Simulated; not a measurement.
# Errors in the atomisation enthalpy at 298 K

10 molecules with two or more fluorines; the atomisation enthalpy at 298 K in kJ/mol, computed less measured. Shapes, held fixed at every level: PBE0-D4/def2-TZVP. Flexible molecules stand in one conformer, not always the lowest. Thermal terms are harmonic and unscaled (PBE0-D4/def2-TZVP); the spin-orbit lowering of the free atoms is taken from their spectra. Programs: an electronic-structure code. Measured values: Active Thermochemical Tables, CRC Handbook of Chemistry and Physics, NIST-JANAF tables.

Levels: A = r2SCAN0-D4/def2-TZVPP; B = MP2/def2-TZVPP; C = CCSD/def2-TZVPP.

| molecule | from tabulated heats | A | B | C |
| --- | --- | --- | --- | --- |
| SF2 (sulfur difluoride) | 732 | -65 | -1 | -89 |
| SOF2 (thionyl fluoride) | 1229 | -37 | +73 | -96 |
| CClF3 (SMILES FC(F)(F)Cl) | 1787 | -56 | +50 | -118 |
| SiH2F2 (SMILES F[SiH2]F) | 1836 | -69 | -11 | -85 |
| C2ClF3 (chlorotrifluoroethylene) | 2299 | -66 | +54 | -160 |
| C2F3N (cyanotrifluoromethane) | 2640 | -112 | +66 | -177 |
| C2Br2F4 (SMILES FC(F)(Br)C(F)(F)Br) | 2764 | -66 | +98 | -178 |
| C2H4F2 (1,1-difluoroethane) | 2965 | -48 | -6 | -117 |
| C2HF3O2 (trifluoroacetic acid) | 3420 | -116 | +67 | -216 |
| Si(CH3)F3 (methyltrifluorosilane) | 3292 | -28 | +62 | -88 |

Q: Which level does best on this set, which worst, and which err to one side?

A: 
| level | kind | mean error | mean absolute error | worst case |
| --- | --- | --- | --- | --- |
| r2SCAN0-D4/def2-TZVPP | global hybrid | -66.3 | 66.3 | C2HF3O2 |
| MP2/def2-TZVPP | perturbation theory | +45.2 | 48.8 | C2Br2F4 |
| CCSD/def2-TZVPP | coupled cluster or CI | -132.4 | 132.4 | C2HF3O2 |

On this set MP2/def2-TZVPP has the smallest mean absolute error and CCSD/def2-TZVPP the largest. r2SCAN0-D4/def2-TZVPP is too low in 10 of 10; MP2/def2-TZVPP is too high in 7 of 10; CCSD/def2-TZVPP is too low in 10 of 10. The heats of SF2, C2ClF3, C2F3N, C2HF3O2 come from older tables and can be uncertain by 10 kJ/mol or more. The molecules' own spin-orbit binding is left out, so errors for heavy halides read too negative. Heats of the atoms come from ATcT where it has them. With so many references in doubt the order of the levels isn't settled. The tabulated values of SOF2, SiH2F2, C2Br2F4, Si(CH3)F3 are in doubt (older tables, estimates, or at odds with other calculations) and kept here. Over the 6 molecules whose values aren't doubted the mean absolute errors are A 77.2; B 40.7; C 146.2. Correlated wave functions converge slowly with the basis. CCSD also lacks the triples, which bind further. Relativity is left out for Br. Outer-core shells of Br are correlated, in sets that cover them unevenly. The set is small.

Time and hardware: 30 timed runs behind this (inputs of 3 to 8 atoms) needed 0.75 s to 3.3 min of wall time each (median 9.3 s), on 1 to 4 threads of various AMD EPYC, Arm Neoverse and Intel Xeon processors (where recorded), plus one NVIDIA H100 GPU for 3 of the runs. For example: r2SCAN0-D4/def2-TZVPP single point (10 runs), 0.75 to 4 s each on 2 to 4 threads, plus one NVIDIA H100 GPU for one of the runs; PBE0-D4/def2-TZVP vibrational analysis (9 runs), 2.9 to 99 s each on 2 to 4 threads, plus one NVIDIA H100 GPU for one of the runs. Launch command of the longest: `dft run in.yaml --threads 4 --pin off --events-out ev --progress --plain --max-ram 10444MiB`. This isn't a like-for-like benchmark. Some hosts and some GPUs were shared, and the program was a development build.
